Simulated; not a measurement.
The numbers below are computed, except where a source is named.
Q: The berkelium ion Bk4+, [Rn] 5f7. Level of theory: non-relativistic Kohn-Sham, r2SCAN, spin-polarised, spherical densities, point nucleus; meta-GGA in the generalised Kohn-Sham scheme (a radial shooting solver on a logarithmic mesh with Libxc functionals). Every spin shell is full or empty, so the densities are truly spherical. Functionals are evaluated on that one density, not self-consistently. Rank these orbital-free kinetic functionals by their error against the exact value of the orbitals, and give that value: Thomas-Fermi, von Weizsacker, TF + vW, TF + vW/9, TF + vW/5, LC94, APBEK, revAPBEK, Perdew 92, Thakkar, Pearson, LKT, PG1, DePristo-Kress, Ernzerhof.

A: Exact: 29096.6 hartree. From best to worst, with 100 (|E| - |E exact|)/|E exact| (equal figures are ties): LC94 +0.05, APBEK +0.07, DePristo-Kress -0.18, revAPBEK +0.19, Ernzerhof -0.44, Perdew 92 -0.62, TF + vW/9 -0.63, Pearson -0.76, Thakkar -0.81, TF + vW/5 +2.32, Thomas-Fermi -4.32, PG1 +11.55, LKT +14.83, TF + vW +28.88, von Weizsacker -66.80.

Time and hardware: the run behind this took 0.34 s (wall time) on one thread (processor not recorded).
